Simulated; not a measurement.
The numbers below are computed, except where a source is named.
Exchange energies: the exact (Fock) value of the Kohn-Sham orbitals and density-functional approximations, in hartree. Species: Rb [Kr] 5s1; O4+ [He] 2s2. Level of theory: non-relativistic Kohn-Sham, exchange-only PBE, spin-polarised, spherical densities, point nucleus (a radial shooting solver on a logarithmic mesh with Libxc functionals). Every spin shell is full or empty, so the densities are truly spherical. Functionals are evaluated on that one density, not self-consistently.

| functional | Rb | O4+ |
|---|---|---|
| exact | -97.7680 | -5.94318 |
| LDA | -92.418 | -5.1892 |
| B88 | -97.830 | -5.9357 |
| RPBE | -97.608 | -5.9792 |
| G96 | -98.090 | -5.9368 |
| r2SCAN | -97.744 | -5.9168 |
| MS2 | -97.338 | -5.9768 |
| Tao-Mo | -97.107 | -5.9840 |
| TASK | -95.402 | -5.7660 |

Of two timed runs behind this, the shorter took 0.13 s of wall time and the longer 0.32 s, on one thread of Intel Xeon Platinum 8259CL. The hosts were shared with other jobs.
